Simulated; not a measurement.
Reaction (formal exchange of groups at the Si–O bond): `[NH2][Al]([F])[O][SiH3]` + `CC(O)O` → `OC(O)C[SiH3]` + `[NH2][Al]([OH])[F]`

Program: an electronic-structure code. Geometries: PBE0-D4/def2-TZVP. ΔE: electronic, gas phase. CBS: MP2 limit from def2 TZ/QZ plus the TZ coupled-cluster correction, frozen cores. DFT in def2-TZVPP. B3LYP here is the variant with VWN-RPA as its local correlation; programs differ in this. HSE06 is defined as in plane-wave codes. One conformer a species, not always the lowest.

`[NH2][Al]([F])[O][SiH3]`:

Cartesian coordinates in Å:
```
N -1.888 -1.169 -1.058
Al -1.166 0.244 -0.322
F -2.072 1.608 -0.169
O 0.415 0.232 0.222
Si 1.890 0.521 0.836
H -1.416 -2.046 -1.195
H -2.833 -1.212 -1.400
H 2.569 -0.768 1.137
H 2.712 1.279 -0.144
H 1.787 1.311 2.092
```

`CC(O)O`:

Z-matrix (Å, degrees):
```
C
C 1 1.508
H 1 1.090 2 110.0
H 1 1.091 2 110.6 3 120.7
H 1 1.094 2 109.8 3 -120.1
O 2 1.403 1 107.2 3 179.3
O 2 1.402 1 112.8 3 56.4
H 2 1.097 1 110.8 3 -59.9
H 6 0.962 2 107.5 1 179.9
H 7 0.964 2 107.6 1 55.6
```

`OC(O)C[SiH3]`:

Z-matrix (Å, degrees):
```
C
O 1 1.405
C 1 1.517 2 106.7
O 1 1.398 2 111.5 3 123.9
H 1 1.097 2 110.5 3 -120.7
H 2 0.962 1 107.7 3 -178.2
Si 3 1.886 1 113.5 2 52.5
H 3 1.094 1 109.4 2 -68.3
H 3 1.093 1 108.7 2 174.8
H 4 0.965 1 107.9 2 -65.7
H 7 1.482 3 112.7 1 -78.5
H 7 1.487 3 109.1 1 160.5
H 7 1.493 3 110.1 1 43.0
```

`[NH2][Al]([OH])[F]`:

```xyz
7

N    -0.125   -0.247    1.187
Al   -0.102    0.515   -0.393
O     0.394   -0.235   -1.819
F    -0.599    2.078   -0.506
H    -0.424    0.219    2.028
H     0.153   -1.193    1.388
H     0.704   -1.135   -1.884
```

| level | ΔE (kcal/mol) | difference from CCSD(T)/CBS |
| --- | --- | --- |
| LDA (SPW92) | 23.9 | -4.7 |
| PBE-D4 | 24.9 | -3.7 |
| revPBE-D4 | 24.2 | -4.4 |
| BLYP-D4 | 28.0 | -0.6 |
| r2SCAN-D4 | 28.3 | -0.3 |
| B97M-V | 29.5 | 0.9 |
| PBE0-D4 | 26.6 | -2.0 |
| B3LYP-D4 | 29.4 | 0.8 |
| r2SCANh-D4 | 28.6 | 0.0 |
| r2SCAN0-D4 | 29.0 | 0.4 |
| BHLYP-D4 | 31.9 | 3.3 |
| CAM-B3LYP-D4 | 30.4 | 1.8 |
| ωB97X-V | 28.5 | -0.1 |
| ωB97M-V | 28.0 | -0.6 |
| B2PLYP | 30.5 | 1.9 |
| PBE-QIDH | 28.6 | 0.0 |
| PBE | 25.7 | -2.9 |
| revPBE | 26.6 | -2.0 |
| BLYP | 29.9 | 1.3 |
| PBE0 | 27.3 | -1.3 |
| B3LYP | 30.8 | 2.2 |
| r2SCANh | 28.8 | 0.2 |
| r2SCAN0 | 29.2 | 0.6 |
| HSE06 | 27.3 | -1.3 |
| BHLYP | 32.7 | 4.1 |
| CAM-B3LYP | 31.1 | 2.5 |
| LC-ωPBE | 28.1 | -0.5 |
| RPA@PBE/def2-TZVPP | 28.9 | 0.3 |
| HF/def2-SVP | 34.9 | 6.3 |
| MP2/def2-SVP | 28.8 | 0.2 |
| CCSD/def2-SVP | 29.4 | 0.8 |
| CCSD(T)/def2-SVP | 28.6 | 0.0 |
| HF/def2-TZVPP | 36.4 | 7.8 |
| MP2/def2-TZVPP | 28.9 | 0.3 |
| SCS-MP2/def2-TZVPP | 30.5 | 1.9 |
| CCSD/def2-TZVPP | 29.9 | 1.3 |
| HF/def2-QZVPP | 36.9 | 8.3 |
| SCS-MP2/def2-QZVPP | 30.6 | 2.0 |
| HF/CBS(def2) | 36.9 | 8.3 |
| MP2/CBS(def2) | 28.7 | 0.1 |
| CCSD(T)/CBS | 28.6 | 0 |

Largest T1 diagnostic among the species: 0.012.

From PBE to PBE0 (25 % exact exchange), in def2-TZVPP and without D4, ΔE moves by +1.6 kcal/mol. In def2-TZVPP, CCSD(T) changes the Hartree–Fock value by −7.6 kcal/mol (the triples alone add −1.1 kcal/mol) and MP2 changes it by −7.4 kcal/mol.

CCSD(T)/CBS has its own doubt, a few kJ/mol and more with outer-core shells, so smaller differences from it don't rank the levels.

Wall times of runs on species here (7 to 13 atoms): BLYP-D4/def2-TZVPP single point (4 runs), 1.1 to 2.6 s each; BHLYP-D4/def2-TZVPP single point (4 runs), 1.9 to 4.1 s each; CCSD(T)/def2-SVP single point (4 runs), 1.4 to 8.5 s each; r2SCANh-D4/def2-TZVPP single point (4 runs), 2.2 to 7 s each; wB97M-V/def2-TZVPP single point (4 runs), 5.5 to 17 s each; PBE0-D4/def2-TZVP vibrational analysis (4 runs), 1.9 to 3.5 min each. They ran on 2 to 4 threads of Arm Neoverse V1 (where recorded). Some hosts were shared with other jobs. The program was a development build.
